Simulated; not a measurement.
`CC[SiH]F` radical at its PBE0-D4/def2-TZVP geometry, where that method's forces vanish. The species carries charge 0 and has multiplicity 2.

```
atom    x (Å)    y (Å)    z (Å)
  C1  -0.1352  -0.1384   1.1276
  C2   0.6206   0.4713  -0.0540
 Si3  -0.1117  -0.0076  -1.7078
  F4  -0.1319  -1.6153  -1.8119
  H5  -0.1226  -1.2294   1.0851
  H6   0.3129   0.1627   2.0783
  H7  -1.1808   0.1789   1.1401
  H8   0.6106   1.5661  -0.0025
  H9   1.6738   0.1742  -0.0358
 H10  -1.5358   0.4375  -1.8191
```

(1) For each bond, give half the difference of the two atoms' forces along it (eV/Å; positive pushes the atoms apart) under PBE-D4, r2SCAN-D4, B3LYP-D4, ωB97M-V in def2-TZVPP. (Best estimate.)

Results:

(1) The program gave:
| bond | length (Å) | PBE-D4 | r2SCAN-D4 | B3LYP-D4 | ωB97M-V |
| --- | --- | --- | --- | --- | --- |
| C1–C2 | 1.529 | 0.01 | 0.16 | 0.22 | 0.20 |
| C1–H5 | 1.092 | 0.10 | -0.04 | -0.07 | -0.08 |
| C1–H6 | 1.093 | 0.12 | -0.03 | -0.07 | -0.09 |
| C1–H7 | 1.093 | 0.10 | -0.04 | -0.07 | -0.07 |
| C2–Si3 | 1.871 | 0.00 | -0.03 | 0.08 | 0.00 |
| C2–H8 | 1.096 | 0.10 | -0.04 | -0.10 | -0.09 |
| C2–H9 | 1.094 | 0.11 | -0.02 | -0.09 | -0.09 |
| Si3–F4 | 1.611 | 0.56 | 0.05 | 0.21 | 0.19 |
| Si3–H10 | 1.496 | 0.07 | -0.02 | -0.10 | -0.13 |

B3LYP here is the variant with VWN-RPA as its local correlation; programs differ in this.

Wall-clock times of runs on this molecule (10 atoms): PBE-D4/def2-TZVPP single point, 2.7 s; PBE0-D4/def2-TZVPP single point, 3.4 s; r2SCAN-D4/def2-TZVPP single point, 6 s; B97M-V/def2-TZVPP single point, 9.5 s; PBE0-D4/def2-TZVP relaxation, 21 s; PBE0-D4/def2-TZVP vibrational analysis, 80 s. They ran on 4 threads of Arm Neoverse V2. The hosts were shared, and the program was a development build.
